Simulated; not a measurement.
Input (PBE-QIDH/def2-TZVPD):

Input:
```yaml
crystal:
  periodic: [false, false, false]
  atoms:
    - {symbol: Zn, position_ang: [-0.57687527, 0.11435215, 0.25869007]}
    - {symbol: F, position_ang: [0.81343053, 0.55642734, -1.09146355]}
    - {symbol: F, position_ang: [1.10948705, -0.93760116, 0.22916331]}
basis:
  gaussian:
    orbitals: def2-TZVPD
hamiltonian:
  xc: {name: PBE-QIDH}
magnetization: {spin_polarized: true, initial_magnetization: 2}
correlation: {electrons: outside_noble_gas}
```

Output:

```
Functional definition: PBE-QIDH
integrals: 0.13 GiB planned
935 factors; integrals over basis functions are off by at most 5.5e-4 eV
mean field: 0.80 GiB planned
mean field evaluation 1: about -53822.1739 eV, gradient 1.9e1 eV
mean field evaluation 2: about -53822.2688 eV, gradient 1.9e1 eV
mean field evaluation 4: about -53823.8055 eV, gradient 3.0e0 eV
mean field evaluation 8: about -53823.8549 eV, gradient 4.7e-1 eV
mean field evaluation 16: about -53823.8570 eV, gradient 4.5e-3 eV
mean field evaluation 32: about -53823.8551 eV, gradient 1.9e-1 eV
mean field -53823.85696797 eV, -1977.9902604524 hartree, gradient 3.5e-6 eV, S^2 2.025814; 6 other end points of the search recorded, 0 dependent functions left out
11 core orbitals not correlated
reference -53823.85698341 eV, -1977.9902610197 hartree; 14, 12 occupied and 106, 108 virtual orbitals, 935 factors
second order -27.16628749 eV of doubles, -0.00000000 eV of singles
Total energy: -53832.91241257 eV, -1978.3230419034 hartree
```

This is an excited triplet of ZnF2 at a sharply bent B3LYP-D3(BJ)/def2-TZVP geometry; the ground state of ZnF2 is the linear closed-shell singlet. The spin state was set by rule; other spins were not relaxed.
